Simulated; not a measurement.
Reactions of `BNCC`.

Gas-phase electronic energies from the program, PBE0-D4/def2-TZVP geometries. CCSD(T)/CBS adds triple-zeta CCSD(T) − MP2 to the extrapolated MP2 energy (def2 sets, frozen cores). This one scheme is used for every species, atoms too. DFT in def2-TZVPP. Open shells (•) are unrestricted, without spin–orbit coupling. For Ge outer-core shells are correlated without core-valence functions, so the limit isn't a true one: a few kJ/mol of doubt a bond, and 10 to 20 or more in all where bonds break to atoms. Scalar relativity is left out up to krypton. One conformer a species, not always the lowest.

```json
{"reaction": "`BNCC` → `BN(C)C`", "r2SCAN-D4 (kJ/mol)": "29", "PBE-D4 (kJ/mol)": "28", "ωB97M-V (kJ/mol)": "30", "CCSD(T)/CBS(def2) (kJ/mol)": "29"}
{"reaction": "`BNCC` + `C[O][AlH][NH2]` → `B[NH][AlH][O]C` + `CCN`", "r2SCAN-D4 (kJ/mol)": "30", "PBE-D4 (kJ/mol)": "30", "ωB97M-V (kJ/mol)": "32", "CCSD(T)/CBS(def2) (kJ/mol)": "33"}
{"reaction": "`BNCC` + `C=C(C)F` → `B/C=C(/C)F` + `CCN`", "r2SCAN-D4 (kJ/mol)": "117", "PBE-D4 (kJ/mol)": "119", "ωB97M-V (kJ/mol)": "122", "CCSD(T)/CBS(def2) (kJ/mol)": "123"}
{"reaction": "`BNCC` + `C[O][GeH]([NH2])[Cl]` → `C[NH][GeH]([Cl])[O]C` + `BNC`", "r2SCAN-D4 (kJ/mol)": "46", "PBE-D4 (kJ/mol)": "42", "ωB97M-V (kJ/mol)": "45", "CCSD(T)/CBS(def2) (kJ/mol)": "46"}
{"reaction": "`BNCC` → H• + `B[N]CC`•", "r2SCAN-D4 (kJ/mol)": "447", "PBE-D4 (kJ/mol)": "446", "ωB97M-V (kJ/mol)": "477", "CCSD(T)/CBS(def2) (kJ/mol)": "488"}
{"reaction": "`BNCC` → `CB(C)N`", "r2SCAN-D4 (kJ/mol)": "-117", "PBE-D4 (kJ/mol)": "-111", "ωB97M-V (kJ/mol)": "-112", "CCSD(T)/CBS(def2) (kJ/mol)": "-110"}
{"reaction": "`BNCC` → `BNC` + `[CH2]` (triplet)", "r2SCAN-D4 (kJ/mol)": "420", "PBE-D4 (kJ/mol)": "448", "ωB97M-V (kJ/mol)": "445", "CCSD(T)/CBS(def2) (kJ/mol)": "443"}
{"reaction": "`BNCC` + NH₃ → `BN` + `CCN`", "r2SCAN-D4 (kJ/mol)": "12", "PBE-D4 (kJ/mol)": "12", "ωB97M-V (kJ/mol)": "11", "CCSD(T)/CBS(def2) (kJ/mol)": "14"}
{"reaction": "`BNCC` + `COCN` → `BNCOC` + `CCN`", "r2SCAN-D4 (kJ/mol)": "14", "PBE-D4 (kJ/mol)": "15", "ωB97M-V (kJ/mol)": "13", "CCSD(T)/CBS(def2) (kJ/mol)": "13"}
{"reaction": "`BNCC` + `N[SiH2]N` → `CN[SiH2]N` + `BNC`", "r2SCAN-D4 (kJ/mol)": "48", "PBE-D4 (kJ/mol)": "45", "ωB97M-V (kJ/mol)": "48", "CCSD(T)/CBS(def2) (kJ/mol)": "50"}
```

Largest T1 diagnostic: 0.021, for `B[N]CC`•.

Wall-clock times of runs on species here (3 to 14 atoms): PBE-D4/def2-TZVPP single point (19 runs), 0.5 to 7 s each on 2 to 4 threads, plus one NVIDIA H100 GPU for one of the runs; r2SCAN-D4/def2-TZVPP single point (19 runs), 0.91 to 10 s each on 2 to 4 threads, plus one NVIDIA H100 GPU for one of the runs; CCSD(T)/def2-TZVPP single point (19 runs), 1 s to 7 min each on 2 to 4 threads, plus one NVIDIA H100 GPU for 5 of the runs; PBE0-D4/def2-TZVP vibrational analysis (13 runs), 1.9 s to 5 min each on 2 to 4 threads. They ran on various AMD EPYC, Arm Neoverse and Intel Xeon processors (where recorded). Some hosts and some GPUs were shared, and the program was a development build.
